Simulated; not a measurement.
At16+, configuration [Xe] 4f14 5d1. Calculated with a radial shooting solver on a logarithmic mesh with Libxc functionals: Dirac Kohn-Sham, PBE, spin-unpolarised, spherical densities, point nucleus; open shells are shared between the two j in proportion to 2j + 1.

Spin-orbit splittings of the eigenvalues, e(l+1/2) - e(l-1/2), with zeta = 2 splitting/(2l+1) and mean radii in bohr:

| shell | occ. | splitting (eV) | zeta (eV) | <r> j=l-1/2 | <r> j=l+1/2 |
|---|---|---|---|---|---|
| 2p | 6 | ? | ? | 0.05195 | 0.06125 |
| 3p | 6 | 587.0 | 391.3 | 0.1559 | 0.1727 |
| 3d | 10 | 123.5 | 49.40 | 0.1497 | 0.1547 |
| 4p | 6 | 147.4 | 98.26 | 0.3623 | 0.3969 |
| 4d | 10 | 27.63 | 11.05 | 0.3977 | 0.4084 |
| 4f | 14 | 6.685 | 1.910 | 0.4078 | 0.4132 |
| 5p | 6 | 35.67 | 23.78 | 0.7843 | 0.8465 |
| 5d | 1 | 6.079 | 2.432 | 0.9246 | 0.9428 |

Estimate the 2p splitting.

Answer. 2601 eV (zeta = 1734 eV).

Cost: the calculation behind this took 0.23 s on one thread (processor not recorded).
